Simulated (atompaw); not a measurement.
# Logarithmic derivatives: Ra, PAW (atompaw)

- Element: Ra
- Generator: atompaw 4.2.0.5
- Type: PAW
- Functional: PBE
- Relativity: scalar-relativistic
- Frozen core: [Xe] 4f14 5d10
- Valence charge: 10
- Reference configuration: 6s2 6p6 6d0 7s2 7p0
- Partial waves: 6s (bound): rc 2.55 bohr; 7s (bound): rc 3.00 bohr; 6p (bound): rc 2.75 bohr; 7p (bound, empty): rc 3.00 bohr; 6d (bound, empty): rc 3.00 bohr; 6d channel at 0.25 Ry: rc 3.00 bohr
- Local potential: troulliermartins scheme with l = 3 at 0 Ry, radius 2.85 bohr
- Core correction: smooth core density matched at 2.80 bohr
- Augmentation charge: gaussian compensation charge, radius 2.90 bohr; PAW radius 3.00 bohr; waves and projectors: custom rrkj vanderbiltortho

The phase is arctan(r·u′/u) with u = r·R(r), unwrapped; energies in Ry, scanned from -5 to 5 Ry. A pole is an energy at which the radial function vanishes at the test radius. The pseudo phase is shifted by a multiple of π to meet the all-electron one at the reference energy, and phase errors are pseudo minus all-electron; the curves can meet again beyond the range given. Levels narrower than the energy grid can be missing from the lists of poles.

Problem. For each channel, where are the poles, and over which energies does the pseudopotential scatter like the atom?

Solution.

```json
{"channel": "s", "radius (bohr)": "3.02", "reference energy (Ry)": "-0.24", "poles, all-electron": "-2.42, 3.40", "poles, pseudo": "-4.34, -2.42, 3.62", "unbroken range about the reference energy with phases within 0.05 rad": "above -4.3", "phase error 1 Ry above the reference energy (rad)": "+0.014"}
{"channel": "p", "radius (bohr)": "3.02", "reference energy (Ry)": "-0.07", "poles, all-electron": "-0.77", "poles, pseudo": "-0.77, 1.16", "unbroken range about the reference energy with phases within 0.05 rad": "below 1.0", "phase error 1 Ry above the reference energy (rad)": "-0.031"}
{"channel": "d", "radius (bohr)": "3.02", "reference energy (Ry)": "-0.10", "poles, all-electron": "1.43", "poles, pseudo": "1.42, 4.31", "unbroken range about the reference energy with phases within 0.05 rad": "below 2.7", "phase error 1 Ry above the reference energy (rad)": "-0.000"}
```

Note: ghost state, extra bound levels that the all-electron valence spectrum of the same l lacks: s at -59.3 eV. A true bound ghost makes a file unfit for plane-wave use.

Phases in the s channel:

```json
{"E (Ry)": "-5.00", "all-electron": "1.397", "pseudo": "4.539"}
{"E (Ry)": "-4.52", "all-electron": "1.383", "pseudo": "4.524"}
{"E (Ry)": "-4.04", "all-electron": "1.362", "pseudo": "1.362"}
{"E (Ry)": "-3.56", "all-electron": "1.326", "pseudo": "1.327"}
{"E (Ry)": "-3.08", "all-electron": "1.229", "pseudo": "1.229"}
{"E (Ry)": "-2.60", "all-electron": "-1.204", "pseudo": "-1.204"}
{"E (Ry)": "-2.12", "all-electron": "-1.699", "pseudo": "-1.699"}
{"E (Ry)": "-1.64", "all-electron": "-1.779", "pseudo": "-1.779"}
{"E (Ry)": "-1.16", "all-electron": "-1.846", "pseudo": "-1.845"}
{"E (Ry)": "-0.68", "all-electron": "-1.937", "pseudo": "-1.937"}
{"E (Ry)": "-0.20", "all-electron": "-2.110", "pseudo": "-2.110"}
{"E (Ry)": "0.28", "all-electron": "-2.574", "pseudo": "-2.571"}
{"E (Ry)": "0.76", "all-electron": "-3.680", "pseudo": "-3.667"}
{"E (Ry)": "1.24", "all-electron": "-4.285", "pseudo": "-4.273"}
{"E (Ry)": "1.72", "all-electron": "-4.492", "pseudo": "-4.482"}
{"E (Ry)": "2.20", "all-electron": "-4.592", "pseudo": "-4.582"}
{"E (Ry)": "2.68", "all-electron": "-4.652", "pseudo": "-4.641"}
{"E (Ry)": "3.16", "all-electron": "-4.695", "pseudo": "-4.682"}
{"E (Ry)": "3.64", "all-electron": "-4.729", "pseudo": "-4.713"}
{"E (Ry)": "4.12", "all-electron": "-4.760", "pseudo": "-4.740"}
{"E (Ry)": "4.60", "all-electron": "-4.792", "pseudo": "-4.765"}
```

The atompaw run behind this took 12 s on one thread (processor not recorded).
